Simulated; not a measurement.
Exchange energies: the exact (Fock) value of the Kohn-Sham orbitals and density-functional approximations, as 100 (|E| - |E exact|)/|E exact|, negative where the magnitude is too small. Species: Ar [Ar]; Ca+ [Ar] 4s1; Rn [Rn]; Te+ [Kr] 4d10 5s2 5p3. All-electron calculation, non-relativistic Kohn-Sham, exchange-only B88, spin-polarised, spherical densities, point nucleus. Program: a radial shooting solver on a logarithmic mesh with Libxc functionals. Every spin shell is full or empty, so the densities are truly spherical. Functionals are evaluated on that one density, not self-consistently.

| functional | Ar | Ca+ | Rn | Te+ |
|---|---|---|---|---|
| exact (hartree) | -30.1252 | -35.0678 | -387.315 | -168.555 |
| LDA | -7.60 | -7.38 | -3.72 | -4.79 |
| B88 | -0.01 | 0.00 | +0.02 | +0.01 |
| PBE | -0.53 | -0.51 | -0.38 | -0.43 |
| PBEsol | -3.36 | -3.27 | -1.78 | -2.25 |
| RPBE | -0.03 | -0.04 | -0.27 | -0.25 |
| PW91 | -0.11 | -0.09 | 0.00 | -0.02 |
| PW86 | +0.44 | +0.42 | -0.45 | -0.22 |
| AM05 | -6.71 | -6.55 | -3.54 | -4.47 |
| SOGGA | -3.40 | -3.31 | -1.79 | -2.26 |
| B86b | +0.07 | +0.08 | -0.04 | -0.02 |
| G96 | +0.09 | +0.12 | +0.43 | +0.34 |

Time and hardware: 4 timed runs behind this took 0.19 to 0.41 s of wall time each, on one thread (processor not recorded).
